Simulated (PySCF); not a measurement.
At (astatine, neutral) across methods

[Xe] 4f14 5d10 6s1 6p5 7s1, high-spin 4P determinant (an excited configuration). Computed with PySCF 2.14 in aug-cc-pwCVTZ-PP with ECP60MDF (8s7p6d4f1g, 96 functions), with scalar relativity through the core potential.

| method | E (hartree) | mean ε 6p α (eV) | mean ε 6p β (eV) | mean ε 7s α (eV) | Σ⟨r²⟩ (bohr²) | ⟨S²⟩ |
| --- | --- | --- | --- | --- | --- | --- |
| PBE0 | -261.7538 | -11.939 | -10.100 | -2.509 | 90.31 | 3.755 |
| wB97X-V | -261.7097 | -14.155 | -12.309 | -3.605 | 90.55 | 3.753 |
| M06 | -261.7553 | -11.348 | -9.832 | -2.344 | 90.25 | 3.753 |
| PBE | -261.7784 | -10.593 | -9.262 | -2.075 | 89.99 | 3.754 |
| M06-L | -261.8663 | -10.487 | -9.206 | -1.978 | 91.18 | 3.754 |
| r2SCAN | -261.8625 | -11.187 | -9.488 | -2.132 | 90.85 | 3.759 |
| LDA | -261.4326 | -10.711 | -9.492 | -2.213 | 89.76 | 3.752 |
| UHF | -260.62847 | -15.165 | -11.403 | -3.361 | 92.70 | 3.766 |

Task: Estimate the same row for LC-wPBE.

Result: E (hartree) = -261.7747; mean ε 6p α (eV) = -14.648; mean ε 6p β (eV) = -12.551; mean ε 7s α (eV) = -3.818; Σ⟨r²⟩ (bohr²) = 90.48; ⟨S²⟩ = 3.754.

Energies and moments cover only the electrons outside the core potential. Spin-orbit coupling, absent here, splits the open shell strongly. The outer electron is Rydberg-like, and this basis confines it to a smaller radius and binds it less than a complete one would.
